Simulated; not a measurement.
Results of a calculation; reference values are marked as such.
Kinetic energies: the exact non-interacting value of the Kohn-Sham orbitals and orbital-free approximations, as 100 (|E| - |E exact|)/|E exact|, negative where the magnitude is too small. Species: Cs [Xe] 6s1; Se+ [Ar] 3d10 4s2 4p3; Cr+ [Ar] 3d5; Au+ [Xe] 4f14 5d10; Zr4+ [Kr]. Code: a radial shooting solver on a logarithmic mesh with Libxc functionals. Model: non-relativistic Kohn-Sham, PBE, spin-polarised, spherical densities, point nucleus. Every spin shell is full or empty, so the densities are truly spherical. Functionals are evaluated on that one density, not self-consistently.

functional            Cs      Se+      Cr+      Au+     Zr4+
exact (hartree)  7553.42  2399.41  1043.10  17864.5  3535.95
Thomas-Fermi       -5.17    -6.01    -6.70    -4.65    -5.66
von Weizsacker    -59.72   -52.71   -46.57   -64.44   -55.18
TF + vW           +35.11   +41.28   +46.72   +30.91   +39.16
TF + vW/9          -0.69    -0.76    -0.77    -0.69    -0.68
TF + vW/5          +2.89    +3.45    +3.98    +2.47    +3.30
LC94               +0.05    0.00    -0.02    +0.01    +0.07
APBEK              +0.09    +0.08    +0.08    +0.04    +0.14
revAPBEK           +0.26    +0.31    +0.36    +0.17    +0.34
Perdew 92          -0.68    -0.75    -0.76    -0.69    -0.67
Thakkar            -0.63    -0.49    -0.38    -0.79    -0.49
Pearson            -0.91    -1.13    -1.37    -0.85    -0.99
LKT               +18.47   +22.28   +25.86   +15.98   +20.97
PG1               +14.48   +17.62   +20.65   +12.46   +16.54
DePristo-Kress     -0.13    -0.10    -0.09    -0.21    -0.05
Ernzerhof          -0.43    -0.40    -0.30    -0.48    -0.36

Timing: 5 timed runs behind this took 0.14 to 0.26 s of wall time each (median 0.17 s), on one thread (processor not recorded).
